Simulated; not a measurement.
Reactions of `OC=[C]([AlH2])[SiH3]`.

Gas-phase electronic energies from the program, PBE0-D4/def2-TZVP geometries. CBS: MP2 limit from def2 TZ/QZ plus the TZ coupled-cluster correction, frozen cores. This one scheme is used for every species, atoms too. Double bonds are as drawn, so ΔE can hold a change between cis and trans. Functionals use def2-TZVPP. Open shells (•) are unrestricted, without spin–orbit coupling. Spin–orbit coupling would lower the free atoms: a little for Al, C, O, Si. For Mg outer-core shells are correlated without core-valence functions, so the limit isn't a true one: a few kJ/mol of doubt a bond, and 10 to 20 or more in all where bonds break to atoms. Each species was taken in one conformer, which may not be the lowest.

```csv
reaction,CCSD(T)/CBS(def2) (kJ/mol)
`O/C=[C](\[AlH2])[SiH3]` → `O[SiH]1C[CH2][AlH]1`,?
`O/C=[C](\[AlH2])[SiH3]` + `CC#CS` → `CC#CS[SiH3]` + `O/C=[CH]\[AlH2]`,-44
`O/C=[C](\[AlH2])[SiH3]` + `FC1COC1` → `FC1([SiH3])COC1` + `O/C=[CH]\[AlH2]`,?
`O/C=[C](\[AlH2])[SiH3]` + `C[S][Mg][OH]` → `C[S][Mg][O][SiH3]` + `O/C=[CH]\[AlH2]`,-108
`O/C=[C](\[AlH2])[SiH3]` → `[CH2]1O[SiH2][CH2][AlH]1`,-161
`O/C=[C](\[AlH2])[SiH3]` + `BO` → `BO[SiH3]` + `O/C=[CH]\[AlH2]`,-65
`O/C=[C](\[AlH2])[SiH3]` → `O/C=[CH]\[AlH2]` + `[SiH2]`,?
`O/C=[C](\[AlH2])[SiH3]` + `C=C=C=N` → `C=C=C=[N][AlH2]` + `O/C=C/[SiH3]`,-85
`O/C=[C](\[AlH2])[SiH3]` → Al• + 2 C• + 7 H• + O• + Si•,4138
```

Task: Fill in the missing values. (Estimate.)

Result: Computed: `O/C=[C](\[AlH2])[SiH3]` → `O[SiH]1C[CH2][AlH]1`: -127.3 kJ/mol; `O/C=[C](\[AlH2])[SiH3]` + `FC1COC1` → `FC1([SiH3])COC1` + `O/C=[CH]\[AlH2]`: +34.8 kJ/mol; `O/C=[C](\[AlH2])[SiH3]` → `O/C=[CH]\[AlH2]` + `[SiH2]`: +251.2 kJ/mol.

Largest T1 diagnostic: 0.018, for Al•.

Wall-clock times of runs on species here (3 to 13 atoms): PBE0-D4/def2-TZVPP single point (16 runs), 0.25 to 6 s each on 2 to 4 threads, plus one NVIDIA H100 GPU for one of the runs; PBE0-D4/def2-TZVP vibrational analysis (11 runs), 0.9 s to 3.5 min each on 2 to 4 threads, plus one NVIDIA H100 GPU for one of the runs. They ran on various AMD EPYC and Arm Neoverse processors (where recorded). Some hosts and some GPUs were shared, and the program was a development build.
